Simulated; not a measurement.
A nudged elastic band was laid between two geometries of C$_{2}$H$_{5}$BO$_{2}$ (10 atoms, charge 0, multiplicity 1).

Computed with an electronic-structure code, RKS revPBE-D4/STO-3G.

```yaml
movable_images: 5
climbing_image: yes
spring: 5.0 eV/Å²
optimiser: quadratic models (default)
start_path: through a guess of the saddle point
force_threshold: 0.05 eV/Å
iteration_limit: 60
end_points: relaxed
```

First end point:

```xyz
10
Properties=species:S:1:pos:R:3
C -0.100 -1.077 1.382
C 0.922 -0.694 0.580
O 0.831 -0.074 -0.698
B -0.221 0.824 -0.929
O -0.287 1.234 -2.254
H 0.109 -1.594 2.331
H -1.155 -0.884 1.131
H 1.980 -0.927 0.834
H -0.947 1.218 -0.078
H -1.049 1.923 -2.297
```

Last end point:

```xyz
10
Properties=species:S:1:pos:R:3
C -0.067 -1.093 1.369
C 0.855 -0.639 0.488
O 0.620 0.104 -0.705
B -0.475 0.983 -0.765
O -0.716 1.583 -1.987
H 0.250 -1.696 2.235
H -1.141 -0.874 1.269
H 1.934 -0.891 0.591
H -1.167 1.273 0.147
H -0.012 1.199 -2.640
```

(1) What changes between the two ends?

(2) What energy profile does the band end with?

(3) What is the geometry of the highest image?

Results:

(1) No bond is made or broken. The dihedral O3–B4–O5–H10 goes from -177 to 2°.

(2) The run converged. The highest image is number 3 of 0 to 6, 18.0 kcal/mol above the first end and 19.9 kcal/mol above the last; the last end lies 2.0 kcal/mol below the first. The profile has 3 maxima (images 1, 3, 5) with wells between them (images 2, 4): this band takes more than one step, which may be the mechanism or a detour left from its start path. The dihedral O3–B4–O5–H10 jumps by 92° between images 3 and 4, so the path isn't resolved there. A vibrational analysis at the climbing image gives one clearly imaginary mode, 834i cm⁻¹: a first-order saddle point. Limits of this set-up: minimal basis.

| image | path coordinate (Å) | energy (kcal/mol) | dihedral O3–B4–O5–H10 (°) |
| --- | --- | --- | --- |
| 0 | 0.00 | 0.0 | -177 |
| 1 | 0.96 | 0.5 | 180 |
| 2 | 1.93 | 0.0 | 178 |
| 3 | 2.89 | 18.0 | -95 |
| 4 | 3.97 | -1.9 | -3 |
| 5 | 5.06 | -1.7 | 0 |
| 6 | 6.14 | -2.0 | 2 |

(3) 
```xyz
10
Properties=species:S:1:pos:R:3
C 0.017 -0.765 1.590
C 0.851 -0.746 0.525
O 0.817 0.193 -0.553
B -0.414 0.535 -1.127
O -0.355 1.389 -2.223
H 0.167 -1.494 2.402
H -0.830 -0.067 1.686
H 1.724 -1.432 0.444
H -1.404 -0.032 -0.777
H -0.488 2.366 -1.964
```

The run took 2.6 min on 1 thread of Intel(R) Xeon(R) Platinum 8488C (Sapphire Rapids), with other jobs on the host, peak memory 0.19 GiB.
